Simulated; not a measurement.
Species: Ne V. Configuration: 1s1.5 2s2 2p2 3p0.5 (fractional occupations, a model configuration). All-electron calculation, scalar-relativistic Kohn-Sham, PBE, spin-polarised, spherical densities, finite nucleus; open shells are filled with parallel spins first; Fermi nuclear charge, rms radius 3.0055 fm. Program: a radial shooting solver on a logarithmic mesh with Libxc functionals.

Unscreened Slater integrals over Kohn-Sham orbitals (hartree). They are taken over the spin-up orbitals. Empty in this configuration: 3s.

\begin{tabular}{lr}
integral & value \\ \hline
F0(3p,3p) & 0.44094 \\
F2(3p,3p) & 0.22508 \\
F0(3p,2p) & 0.58858 \\
F2(3p,2p) & 0.13203 \\
G0(3p,2p) & 0.053665 \\
G2(3p,2p) & 0.056592 \\
F0(3p,2s) & 0.57697 \\
G1(3p,2s) & 0.041881 \\
F0(3p,1s) & 0.66608 \\
G1(3p,1s) & 0.049252 \\
F0(3p,3s) & 0.44506 \\
G1(3p,3s) & 0.29734 \\
F0(2p,2p) & 1.3911 \\
F2(2p,2p) & 0.65410 \\
F0(2p,2s) & 1.3021 \\
G1(2p,2s) & 0.76678 \\
F0(2p,1s) & 1.9192 \\
G1(2p,1s) & 0.29436 \\
F0(2p,3s) & 0.59016 \\
G1(2p,3s) & 0.055056 \\
F0(2s,2s) & 1.2434 \\
F0(2s,1s) & 1.7467 \\
G0(2s,1s) & 0.15310 \\
F0(2s,3s) & 0.58179 \\
G0(2s,3s) & 0.043623 \\
F0(1s,1s) & 6.0759 \\
F0(1s,3s) & 0.66180 \\
G0(1s,3s) & 0.025864 \\
F0(3s,3s) & 0.44981 \\
\end{tabular}

Derived for the open shells (J is the average intra-shell exchange parameter used in DFT+U). 2p: J = F2/5 = 0.1308 hartree; in LS coupling 1D lies 6 F2/25 = 0.1570 hartree above 3P. 3p: J = F2/5 = 0.04502 hartree.

Cost: the run behind this needed 0.12 s on one thread (processor not recorded).
